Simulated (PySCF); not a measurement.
Isomers of C7H14N2Si, one GFN2-xTB conformer each. Single-point energies are computed at PBE0/pcSseg-1 (PySCF, gas phase, no added dispersion term), electronic only.

Question: Rank them by PBE0/pcSseg-1 energy, lowest first (kcal/mol).
A. `[CH2:1]=[C:2]([SiH2:3][NH2:4])[N:5]([CH3:6])[CH2:7][C:8]#[C:9][CH3:10]` with C1–C2–Si3–N4 -132°, C2–Si3–N4–H 71° and -62°, C1–C2–N5–C6 6°, C2–N5–C7–C8 -116°
B. `[CH:1]#[C:2][C@@H:3]1[CH2:4][NH:5][SiH2:6][N:7]1[CH2:8][CH2:9][CH3:10]` with Si6–N7–C8–C9 81°, N7–C8–C9–C10 -177°, C2–C3–C4–N5 -158°, C3–C4–N5–Si6 31°, C4–N5–Si6–N7 -14°, N5–Si6–N7–C8 -163°
C. `[CH:1]#[C:2][Si@@H:3]1[NH:4][CH2:5][C@@H:6]([CH:7]([CH3:8])[CH3:9])[NH:10]1` with C5–C6–C7–C8 -59°, C2–Si3–N4–C5 -135°, Si3–N4–C5–C6 31°, N4–C5–C6–C7 -157°, C5–C6–N10–Si3 26°
D. `[H]/[N:1]=[CH:2]\[CH:3]=[C:4]1\[CH2:5][NH:6][CH2:7][CH2:8][SiH2:9][CH2:10]1` with N1–C2–C3–C4 179°, C3–C4–C5–N6 -76°, C4–C5–N6–C7 -69°, C5–N6–C7–C8 73°, N6–C7–C8–Si9 -81°
E. `[N:1]#[C:2][SiH2:3][CH2:4][NH:5][CH2:6][CH:7]1[CH2:8][CH2:9][CH2:10]1` with C2–Si3–C4–N5 -83°, Si3–C4–N5–C6 72°, C4–N5–C6–C7 177°, N5–C6–C7–C8 -78°, C6–C7–C8–C9 -132°, C7–C8–C9–C10 12°, C8–C9–C10–C7 -12°, C6–C7–C10–C9 133°
F. `[CH3:1][CH2:2][CH2:3][c:4]1[cH:5][n:6][cH:7][n:8]1[SiH2:9][CH3:10]` with C1–C2–C3–C4 179°, C2–C3–C4–C5 -88°, C7–N8–Si9–C10 -98°
G. `[CH3:1][CH2:2][c:3]1[c:4]([CH3:5])[n:6][n:7]([SiH3:8])[c:9]1[CH3:10]` with C1–C2–C3–C4 92°
H. `[CH2:1]=[CH:2][C@:3]([CH3:4])([NH2:5])[CH2:6][SiH2:7][CH2:8][C:9]#[N:10]` with C1–C2–C3–C4 128°, C2–C3–N5–H 62° and 180°, C2–C3–C6–Si7 57°, C3–C6–Si7–C8 58°, C6–Si7–C8–C9 -173°
I. `[CH3:1][CH2:2][CH2:3][n:4]1[n:5][c:6]([SiH3:7])[cH:8][c:9]1[CH3:10]` with C1–C2–C3–N4 66°, C2–C3–N4–N5 69°

Answer: F (0.0), G (15.1), I (27.4), C (30.6), H (41.5), D (45.5), E (51.9), B (52.6), A (69.9).

As drawn, the lowest has an aromatic ring, which the highest lacks; the highest has a C≡C bond, an N–H bond and a C=C bond outside aromatic rings, which the lowest lacks. Neighbours under 2.5 kcal/mol apart (N#C[SiH2]CNCC1CCC1 and C#C[C@@H]1CN[SiH2]N1CCC) can change places with a better method, another conformer or zero-point energy. GFN2-xTB itself gives, in the same order: 0.9, 0.0, 22.9, 44.6, 78.1, 64.4, 75.1, 36.5, 76.6. GFN2-xTB puts CCc1c(C)nn([SiH3])c1C lowest instead; measured from each level's own lowest isomer, the values differ by up to 36.6 kcal/mol (C=C[C@](C)(N)C[SiH2]CC#N: 78.1 against 41.5).

Question: Which frontier levels, dipoles and rotational constants go with these structures?

Answer: 
| SMILES | HOMO (eV, PBE0/pcSseg-1) | LUMO (eV) | dipole (D) | A, B, C (MHz) |
| --- | --- | --- | --- | --- |
| CCCc1cncn1[SiH2]C | -6.30 | 0.38 | 4.04 | 1286, 900.5, 601.3 |
| CCc1c(C)nn([SiH3])c1C | -6.48 | 0.47 | 2.04 | 1758, 831.4, 604.5 |
| CCCn1nc([SiH3])cc1C | -6.83 | 0.40 | 3.23 | 1827, 701.6, 578.3 |
| C#C[Si@@H]1NC[C@@H](C(C)C)N1 | -6.49 | -0.12 | 0.74 | 2431, 611.8, 543.8 |
| C=C[C@](C)(N)C[SiH2]CC#N | -7.44 | 0.00 | 6.60 | 2003, 615.8, 575.8 |
| [H]/N=C\C=C1\CNCC[SiH2]C1 | -6.42 | -1.23 | 2.79 | 1539, 821.0, 679.8 |
| N#C[SiH2]CNCC1CCC1 | -6.72 | -0.29 | 3.85 | 2036, 518.7, 438.2 |
| C#C[C@@H]1CN[SiH2]N1CCC | -6.30 | 0.44 | 0.41 | 1371, 930.7, 611.3 |
| C=C([SiH2]N)N(C)CC#CC | -5.61 | 0.49 | 2.94 | 1451, 760.0, 554.9 |

Cost: 9 timed runs behind this (PBE0/pcSseg-1 NMR shielding; inputs of 24 atoms) took 49 s to 3 min of wall time each (median 64 s), on one thread of various Arm Neoverse and Intel Xeon processors (where recorded). Some hosts were shared with other jobs.
